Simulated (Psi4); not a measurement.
Psi4 was given this input:
```
memory 2 GB

molecule mol {
0 2
  C     0.440262   -1.153799    0.130158
  C    -0.869770   -0.817265    0.012417
  N    -0.908958    0.545552   -0.108856
  C     0.359408    1.037706   -0.066063
  C     1.237460   -0.007892    0.084234
  H    -1.758266   -1.413890    0.004364
  H    -1.743158    1.100391   -0.213474
  H     0.555913    2.089258   -0.144329
  H     2.304058    0.052878    0.150955
}

set basis pcseg-1
set reference uhf

energy('scf')
print_variables()
```

**Question.** What number of basis functions does HF/pcseg-1 (Psi4) give?

**Answer.** 90

**Question.** Predict the dipole moment from HF/pcseg-1.

**Answer.** 2.45 D

**Question.** What is the computed nuclear repulsion energy (HF/pcseg-1)?

**Answer.** 153.6939 Eh

**Question.** Estimate the <S^2> that HF/pcseg-1 returns for this input.

**Answer.** 0.910

These values belong to the state on which the SCF converged, which isn't shown to be the lowest.
